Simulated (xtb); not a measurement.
C$_{3}$H$_{9}$O$_{2}$Si, charge -1, singlet, geometry from GFN2-xTB (a state made from the parent by changing its charge). Base run: GFN0-xTB in xtb.

Geometry (Å):
```xyz
15

C      2.2545     0.0512    -0.1738
O      1.0776    -0.5916    -0.4635
Si    -0.3550     0.0319     0.2241
C     -0.9410     1.3448    -1.0680
C     -1.5133    -1.4571    -0.1044
O     -0.2180     0.5441     1.6710
H      2.2859     0.3657     0.8754
H      3.0994    -0.6235    -0.3703
H      2.3848     0.9536    -0.7931
H     -1.9532     1.6752    -0.8442
H     -0.9343     0.9744    -2.0913
H     -0.3017     2.2259    -1.0341
H     -1.3046    -2.2670     0.5890
H     -2.5435    -1.1488     0.0595
H     -1.4406    -1.8558    -1.1121
```
Charge -1, spin multiplicity 1.
All else is at xtb's defaults.
Base energy -21.14683 Eh.

Variants of this job, named by their change:

| change | ΔE vs base (mEh) | HOMO-LUMO gap (eV) |
|---|---|---|
| base | 0.000 | 6.14 |
| etemp = 1000 | 0.000 | 6.14 |
| acc = 0.0001 | 0.000 | 6.14 |
| acc = 1000 | 0.000 | 6.14 |
| etemp = 10000 | … | 6.14 |
| acc = 30 | 0.000 | 6.14 |

Problem. Complete the blanks.

Solution. 
- etemp = 10000, ΔE vs base (mEh): -11.788
